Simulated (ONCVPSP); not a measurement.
**Scattering properties, ONCV potential for B**

ONCVPSP 4.0.1 input, shortened (lines: element, Z, core and valence counts, functional; n l f; lmax; l rc ep ncon nbas qcut; lloc lpopt rc5 dvloc0; l nproj debl; icmod fcfact rcfact), LDA (Perdew-Wang 92), non-relativistic:

```
  B 5.00    0    3  -001012      upf
    1    0    2.00
    2    0    2.00
    2    1    1.00
    2
    0    0.60    0.00    5    9   18.40
    1    2.50    0.00    4    9    5.40
    2    2.65    0.36    3    6    3.90
    4    5    0.55    4.00
    0    2    1.30
    1    2    0.80
    2    2    4.00
    0    0.00    0.00
```

The phase is arctan(r·R′/R) of the radial function R(r), unwrapped; energies in Ha, scanned from -8 to 5 Ha. A pole is an energy at which the radial function vanishes at the test radius. The pseudo phase is shifted by a multiple of π to meet the all-electron one at the reference energy, and phase errors are pseudo minus all-electron; the curves can meet again beyond the range given. Levels narrower than the energy grid can be missing from the lists of poles.

Task: For each channel, where are the poles, and over which energies does the pseudopotential scatter like the atom?

Result:

| channel | radius (bohr) | reference energy (Ha) | poles, all-electron | poles, pseudo | unbroken range about the reference energy with phases within 0.05 rad | phase error 1 Ha above the reference energy (rad) |
| --- | --- | --- | --- | --- | --- | --- |
| s | 0.61 | -0.34 | -4.37 | -4.37 | the whole range | +0.000 |
| p | 2.53 | -0.14 | 0.20, 2.67 | 0.20, 2.52 | below 2.9 | -0.001 |
| d | 2.69 | 0.36 | 1.46, 4.44 | 1.48, 4.44 | below 2.2 | +0.004 |

Phases in the p channel:

| E (Ha) | all-electron | pseudo |
| --- | --- | --- |
| -7.96 | 1.460 | 1.460 |
| -7.24 | 1.454 | 1.454 |
| -6.52 | 1.447 | 1.447 |
| -5.80 | 1.438 | 1.438 |
| -5.08 | 1.427 | 1.427 |
| -4.36 | 1.414 | 1.413 |
| -3.64 | 1.395 | 1.395 |
| -2.92 | 1.369 | 1.369 |
| -2.20 | 1.328 | 1.328 |
| -1.48 | 1.249 | 1.248 |
| -0.76 | 0.982 | 0.981 |
| -0.04 | -1.280 | -1.280 |
| 0.68 | -2.003 | -2.003 |
| 1.40 | -4.238 | -4.247 |
| 2.12 | -4.611 | -4.626 |
| 2.84 | -4.739 | -4.783 |
| 3.56 | -4.881 | -5.420 |
| 4.28 | -5.791 | -7.662 |
| 5.00 | -7.602 | -7.804 |

The ONCVPSP run behind this took 2.8 s on one thread (processor not recorded).
